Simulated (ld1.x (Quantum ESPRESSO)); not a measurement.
# Te (Z = 52): ultrasoft pseudisation with PBE, scalar-relativistic reference atom.

Input for ld1.x (Quantum ESPRESSO) 7.5:

```
&input
   title='Te', zed=52., rel=1, dft='PBE', iswitch=3,
   config='[Kr] 4d10 5s1.75 5p4.25 5d-2',
   nld=3, rlderiv=2.00, eminld=-3.0, emaxld=5.0, deld=0.02
 /
 &inputp
   pseudotype=3, tm=.true., lloc=-1, rcloc=1.45,
   nlcc=.true., new_core_ps=.true., rcore=1.75,
   which_augfun='PSQ', rmatch_augfun_nc=.true.,
   file_pseudopw='Te.UPF', file_wfcaegen='ae.wfc', file_wfcncgen='nc.wfc', file_beta='beta', file_chi='chi', file_wfcusgen='us.wfc'
 /
5
5S  1  0   1.75   0.00  1.35  1.75  0.0
5S  1  0   0.00  -0.70  1.35  1.75  0.0
5P  2  1   4.25   0.00  1.50  1.85  0.0
5P  2  1   0.00   4.25  1.50  1.85  0.0
5D  3  2  -2.00  -0.10  1.30  1.65  0.0
 &test
   configts(1)='5s1.75 5p4.25'
 /
```

Command:

```bash
ld1.x < Te.in > Te.out
```

Output (shortened: banner, matrices, multipoles, cross overlaps and the repeated all-electron block are left out):

```
[... start of the log left out ...]
     s(4S/4S) =  1.000000  <r> =   0.7646  <r2> =    0.6607  r(max) =   0.7038
     s(4P/4P) =  1.000000  <r> =   0.8210  <r2> =    0.7687  r(max) =   0.7399
     s(3D/3D) =  1.000000  <r> =   0.2968  <r2> =    0.1043  r(max) =   0.2372
     s(4D/4D) =  1.000000  <r> =   0.9713  <r2> =    1.1094  r(max) =   0.8076
     s(5S/5S) =  1.000000  <r> =   2.0807  <r2> =    4.9181  r(max) =   1.7972
     s(5P/5P) =  1.000000  <r> =   2.6578  <r2> =    8.1944  r(max) =   2.1679

     ------------------------ End of All-electron run ------------------------

     --------------------- Generating US pseudopotential ---------------------

      Generating local potential from pseudized AE potential:
      Matching radius rcloc =   1.4500

      Local pseudo, rcloc= 1.453 Estimated cut-off energy=    11.85 Ry

      Computing core charge for nlcc:

       r > 1.75 : true rho core
      Core charge pseudized with two Bessel functions
      Integrated core pseudo-charge :   9.83
      Wfc-us  5S rcutus= 1.731  Estimated cut-off energy=    14.58 Ry
      Wfc-us  5S rcutus= 1.731  Estimated cut-off energy=    15.12 Ry
      Wfc-us  5P rcutus= 1.866  Estimated cut-off energy=    20.71 Ry
      Wfc-us  5P rcutus= 1.866  Estimated cut-off energy=    29.74 Ry
      Wfc-us  5D rcutus= 1.647  Estimated cut-off energy=    78.21 Ry

     Q pseudized with Bessel functions
     Expected ecutrho=     263.2487 due to l1=  2   l2=  2

 %%%%%%%%%%%%%%%%%%%%%%%%%%%%%%%%%%%%%%%%%%%%%%%%%%%%%%%%%%%%%%%%%%%%%%%%%%%%%%
     Error in routine chargeps (1):
     negative rho
 %%%%%%%%%%%%%%%%%%%%%%%%%%%%%%%%%%%%%%%%%%%%%%%%%%%%%%%%%%%%%%%%%%%%%%%%%%%%%%

     stopping ...
```

The run stopped because the spherical valence density built from the smooth waves and the augmentation charge turned negative at some radius.

The run took about 0.13 s on one core of a shared server CPU.
